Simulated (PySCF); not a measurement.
# In(py)Cl3: computed shieldings and shifts

In(py)Cl3, C5H5Cl3InN, point group C1.

Geometry:
| atom | x (Å) | y (Å) | z (Å) |
| --- | --- | --- | --- |
| In1 | 0.108 | 0.123 | -2.727 |
| N2 | 0.057 | -0.035 | -0.469 |
| C3 | 1.037 | 0.504 | 0.263 |
| C4 | 0.985 | 0.508 | 1.651 |
| C5 | -0.116 | -0.070 | 2.280 |
| C6 | -1.123 | -0.640 | 1.504 |
| C7 | -0.998 | -0.606 | 0.122 |
| H8 | 1.879 | 0.925 | -0.295 |
| H9 | 1.799 | 0.955 | 2.223 |
| H10 | -0.187 | -0.079 | 3.370 |
| H11 | -1.997 | -1.110 | 1.958 |
| H12 | -1.741 | -1.054 | -0.546 |
| Cl13 | 2.441 | 0.278 | -3.005 |
| Cl14 | -1.102 | 2.089 | -3.128 |
| Cl15 | -1.077 | -1.864 | -3.157 |

GIAO calculations in PySCF 2.14 on the PBE0-D3(BJ)/def2-SVP structure: isolated species, scalar relativity only through the core potential, equivalent atoms averaged; basis pcSseg-1 (def2-TZVP on In).

Question: Give the isotropic shieldings (ppm) with PBE0, wB97X-D.

Answer: 
| atoms | environment | PBE0 | wB97X-D |
| --- | --- | --- | --- |
| Cl13/Cl14/Cl15 | chlorine bonded to In | 980 | 996 |
| N2 | nitrogen bonded to 2 C, In | -26.6 | -26.2 |
| C3/C7 | carbon bonded to C, N, H | 30.1 | 28.6 |
| C5 | carbon bonded to 2 C, H | 36.7 | 34.8 |
| C4/C6 | carbon bonded to 2 C, H | 53.1 | 52.7 |
| H8/H12 | hydrogen on a carbon bonded to C, N | 22.12 | 22.21 |
| H10 | hydrogen on a carbon bonded to 2 C | 23.12 | 23.17 |
| H9/H11 | hydrogen on a carbon bonded to 2 C | 23.54 | 23.65 |
| HOMO–LUMO gap (eV) | – | 5.98 | 9.65 |

Question: And the chemical shifts, against references computed in the same way?

Answer: 
| atoms | nucleus, reference | PBE0 | wB97X-D |
| --- | --- | --- | --- |
| Cl13/Cl14/Cl15 | ³⁵Cl, HCl | -36 | -56 |
| N2 | ¹⁵N, NH3 | 292.3 | 290.1 |
| C3/C7 | ¹³C, TMS | 154.3 | 155.9 |
| C5 | ¹³C, TMS | 147.7 | 149.7 |
| C4/C6 | ¹³C, TMS | 131.3 | 131.8 |
| H8/H12 | ¹H, TMS | 9.15 | 9.17 |
| H10 | ¹H, TMS | 8.15 | 8.21 |
| H9/H11 | ¹H, TMS | 7.72 | 7.73 |

Question: Which part of the shielding of Cl13/Cl14/Cl15 depends on the functional?

Answer: Diamagnetic: PBE0 1148, wB97X-D 1148 ppm; paramagnetic: PBE0 -169, wB97X-D -153 ppm. The diamagnetic part, set mainly by inner electrons, hardly moves; the paramagnetic part goes with low-lying magnetically allowed excitations and carries the spread.

In is described by an effective core potential, so it has no shielding of its own here; spin–orbit effects on the atoms bonded to it, which can be large, are absent, and the values of these neighbours are rough. The averaged Cl atoms aren't alike in the static structure (σ from 961 to 992 ppm); the average presumes fast exchange among these sites. Experimental scales use liquid or dissolved standards, which lie at an offset from isolated NH3 (liquid NH3: subtract about 20 ppm). Unscaled 15N shifts of sp2 nitrogen come out 20 to 40 ppm too high even then.

Wall time of the runs with 15 atoms in the input: PBE0/pcSseg-1 In:def2-TZVP NMR shielding, 81 s; wB97X-D/pcSseg-1 In:def2-TZVP NMR shielding, 94 s. They ran on one thread of Arm Neoverse V2. Each time covers all that its run computed. The hosts were shared, so the times are rough.
